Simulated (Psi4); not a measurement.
Zr, triplet (core potentials on Zr); HF/def2-SV(P) run with Psi4 1.11.

This input is right and runs as meant.

The Psi4 input:
```
memory 2 GB

molecule mol {
0 3
  Zr    0.000000    0.000000    0.000000
}

set basis def2-sv(p)
set reference uhf

energy('scf')
print_variables()
```

It converges to -46.27901 Eh.

Edit:
```diff
 set reference uhf
+set basis_set df
```

Predict the outcome of the edited job.

An option was typed that Psi4 doesn't have. The program stops before any SCF cycle: `Fatal Error: BASIS_SET is not a valid option.`.

Edit:
```diff
 set reference uhf
+set scf_type dff
```

Predict the outcome of the edited job.

scf_type has a value that isn't offered. The program stops before any SCF cycle: `Fatal Error: DFF is not a valid choice`.

Edit:
```diff
 set reference uhf
+set docc [21, 1]
```

What happens when this is run?

docc doesn't fit the electrons and irreps. The program stops before any SCF cycle: `Fatal Error: Input DOCC array has the wrong dimensions`.
